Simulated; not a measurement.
Born–Oppenheimer molecular dynamics of C₂H₇AlS (11 atoms, charge 0, multiplicity 1). It starts from a relaxed structure.

Theory: UKS BHLYP-D4/STO-3G.

```json
{
 "ensemble": "NVE (velocity Verlet)",
 "time step": "0.5 fs",
 "steps asked": "395",
 "starting velocities drawn for": "2000 K",
 "masses": "H 2.014 u",
 "seed": "619584"
}
```

Frames 0.5 fs apart, positions in Å.

Velocities at 20.0 fs (Å/ps):

```
C -9.99 -10.31 13.64
S 4.54 -1.84 -3.34
C 5.75 3.61 7.30
Al -1.21 1.57 0.22
H 23.46 -11.63 -30.89
H -4.16 57.39 -15.80
H -25.20 -21.82 -0.04
H 18.19 23.83 -1.57
H -31.75 17.49 -15.78
H -4.31 -9.66 -1.63
H -6.97 -7.46 -8.94
```

```xyz
11
Properties=species:S:1:pos:R:3 time_fs=20.0 energy_less_start_eV=1.015 T=1132
C -0.531 1.518 0.131
S 1.044 0.631 0.003
C 0.402 -0.915 -0.983
Al 0.394 -1.472 0.764
H -0.425 2.613 0.266
H -1.231 1.375 1.075
H -1.228 1.385 -0.800
H 1.025 -1.086 -1.826
H -0.616 -0.682 -1.486
H 1.376 -2.279 1.533
H -0.822 -0.948 1.393
11
Properties=species:S:1:pos:R:3 time_fs=20.5 energy_less_start_eV=1.051 T=1101
C -0.537 1.513 0.138
S 1.046 0.630 0.001
C 0.405 -0.913 -0.979
Al 0.394 -1.472 0.764
H -0.412 2.607 0.250
H -1.232 1.403 1.065
H -1.240 1.375 -0.799
H 1.035 -1.075 -1.827
H -0.631 -0.674 -1.493
H 1.374 -2.284 1.532
H -0.826 -0.952 1.388
11
Properties=species:S:1:pos:R:3 time_fs=21.0 energy_less_start_eV=1.081 T=1075
C -0.543 1.509 0.145
S 1.048 0.629 -0.001
C 0.407 -0.910 -0.976
Al 0.393 -1.471 0.765
H -0.399 2.600 0.233
H -1.230 1.429 1.054
H -1.248 1.364 -0.795
H 1.047 -1.063 -1.829
H -0.642 -0.665 -1.498
H 1.372 -2.288 1.530
H -0.830 -0.956 1.385
11
Properties=species:S:1:pos:R:3 time_fs=21.5 energy_less_start_eV=1.104 T=1056
C -0.550 1.504 0.152
S 1.050 0.628 -0.003
C 0.408 -0.907 -0.974
Al 0.392 -1.470 0.765
H -0.385 2.594 0.215
H -1.227 1.454 1.041
H -1.255 1.353 -0.788
H 1.059 -1.053 -1.830
H -0.651 -0.657 -1.500
H 1.371 -2.293 1.528
H -0.836 -0.961 1.381
11
Properties=species:S:1:pos:R:3 time_fs=22.0 energy_less_start_eV=1.119 T=1043
C -0.558 1.500 0.158
S 1.052 0.627 -0.004
C 0.409 -0.904 -0.972
Al 0.392 -1.470 0.766
H -0.369 2.586 0.196
H -1.223 1.477 1.028
H -1.259 1.343 -0.778
H 1.073 -1.042 -1.832
H -0.655 -0.649 -1.501
H 1.369 -2.298 1.526
H -0.841 -0.967 1.379
11
Properties=species:S:1:pos:R:3 time_fs=22.5 energy_less_start_eV=1.129 T=1034
C -0.565 1.497 0.164
S 1.054 0.626 -0.006
C 0.410 -0.901 -0.970
Al 0.391 -1.469 0.767
H -0.353 2.579 0.176
H -1.218 1.497 1.015
H -1.260 1.333 -0.766
H 1.086 -1.033 -1.832
H -0.656 -0.642 -1.499
H 1.367 -2.303 1.523
H -0.848 -0.973 1.377
11
Properties=species:S:1:pos:R:3 time_fs=23.0 energy_less_start_eV=1.132 T=1031
C -0.574 1.494 0.170
S 1.055 0.625 -0.008
C 0.409 -0.897 -0.970
Al 0.391 -1.468 0.767
H -0.337 2.571 0.156
H -1.213 1.516 1.004
H -1.260 1.323 -0.751
H 1.100 -1.023 -1.832
H -0.652 -0.636 -1.494
H 1.366 -2.307 1.520
H -0.855 -0.979 1.375
11
Properties=species:S:1:pos:R:3 time_fs=23.5 energy_less_start_eV=1.127 T=1037
C -0.582 1.491 0.174
S 1.057 0.624 -0.010
C 0.409 -0.893 -0.970
Al 0.390 -1.468 0.769
H -0.320 2.564 0.134
H -1.208 1.532 0.996
H -1.257 1.312 -0.733
H 1.114 -1.014 -1.831
H -0.645 -0.630 -1.488
H 1.365 -2.311 1.516
H -0.862 -0.986 1.374
11
Properties=species:S:1:pos:R:3 time_fs=24.0 energy_less_start_eV=1.108 T=1053
C -0.589 1.489 0.178
S 1.058 0.622 -0.012
C 0.408 -0.888 -0.971
Al 0.389 -1.468 0.770
H -0.303 2.555 0.112
H -1.206 1.546 0.991
H -1.252 1.303 -0.714
H 1.127 -1.006 -1.828
H -0.634 -0.625 -1.479
H 1.364 -2.315 1.512
H -0.870 -0.994 1.373
11
Properties=species:S:1:pos:R:3 time_fs=24.5 energy_less_start_eV=1.074 T=1081
C -0.596 1.488 0.181
S 1.059 0.621 -0.014
C 0.406 -0.884 -0.973
Al 0.389 -1.467 0.771
H -0.286 2.547 0.089
H -1.204 1.558 0.990
H -1.246 1.293 -0.694
H 1.139 -0.998 -1.824
H -0.619 -0.621 -1.468
H 1.363 -2.319 1.508
H -0.878 -1.002 1.373
11
Properties=species:S:1:pos:R:3 time_fs=25.0 energy_less_start_eV=1.031 T=1117
C -0.603 1.486 0.182
S 1.060 0.620 -0.016
C 0.405 -0.879 -0.976
Al 0.388 -1.467 0.773
H -0.269 2.538 0.066
H -1.206 1.568 0.995
H -1.240 1.282 -0.673
H 1.150 -0.991 -1.819
H -0.602 -0.617 -1.456
H 1.362 -2.323 1.503
H -0.886 -1.010 1.373
11
Properties=species:S:1:pos:R:3 time_fs=25.5 energy_less_start_eV=0.992 T=1150
C -0.609 1.486 0.183
S 1.061 0.619 -0.018
C 0.404 -0.874 -0.979
Al 0.387 -1.466 0.774
H -0.253 2.528 0.043
H -1.208 1.577 1.004
H -1.233 1.272 -0.652
H 1.160 -0.984 -1.812
H -0.582 -0.613 -1.443
H 1.361 -2.326 1.498
H -0.895 -1.019 1.373
```

Of the whole run (198 fs, mean temperature of the second half 1117 K): The conserved energy stayed within 0.78 meV per atom of its start (net change 0.47 meV per atom), so the integration is sound. The temperature averaged 0.56 of the 2000 K drawn at the start: a run that starts near a minimum puts about half its kinetic energy into the potential. A run of 0.2 ps of so small a system gives no equilibrium averages. Limits of this set-up: minimal basis.

Run time: 19 min on 1 thread of Arm Neoverse V1 (shared host), peak memory 0.13 GiB.
